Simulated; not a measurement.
Q: The mean radii <r> (bohr) of the occupied orbitals of an atom or ion are listed with their occupations. Method: scalar-relativistic Kohn-Sham, PBEsol, spin-polarised, spherical densities, finite nucleus; Fermi nuclear charge, rms radius of each element as measured or else 0.836 A^(1/3) + 0.57 fm; computed with a radial shooting solver on a logarithmic mesh with Libxc functionals.

| orbital | occ. | <r> |
|---|---|---|
| 1s down | 1 | 0.01106 |
| 1s up | 1 | 0.01106 |
| 2s up | 1 | 0.04636 |
| 2s down | 1 | 0.04636 |
| 2p up | 3 | 0.04521 |
| 2p down | 3 | 0.04521 |
| 3s up | 1 | 0.1203 |
| 3s down | 1 | 0.1203 |
| 3p up | 3 | 0.1279 |
| 3p down | 3 | 0.1279 |
| 3d up | 5 | 0.1173 |
| 3d down | 5 | 0.1173 |
| 4s up | 1 | 0.2572 |
| 4s down | 1 | 0.2572 |
| 4p up | 3 | 0.2835 |
| 4p down | 3 | 0.2835 |
| 4d up | 5 | 0.2927 |
| 4d down | 5 | 0.2926 |
| 4f up | 7 | 0.2803 |
| 4f down | 7 | 0.2803 |
| 5s up | 1 | 0.5142 |
| 5s down | 1 | 0.5136 |
| 5p up | 3 | 0.5860 |
| 5p down | 3 | 0.5854 |
| 5d up | 5 | 0.6643 |
| 5d down | 5 | 0.6641 |
| 6s up | 1 | 1.045 |
| 6s down | 1 | 1.050 |
| 5f up | 7 | 0.8141 |
| 5f down | 3 | 0.8176 |
| 6p up | 3 | 1.242 |
| 6p down | 3 | 1.249 |

Name the element and its charge. Open shells, if any, are filled with parallel spins first.

A: Z = 105, dubnium, charge +9: Db9+ in [Rn] 5f10. The 1s radius gives Z: for a bare nucleus <r> = (2 gamma + 1)/(2Z) with gamma = sqrt(1 - (Z/c)^2), 0.01088 bohr for Z = 105, and screening makes it slightly larger (0.01106 here). The occupations add up to 96, and the charge is Z minus that.

Timing: the calculation behind this took 0.31 s (wall time) on one thread (processor not recorded).
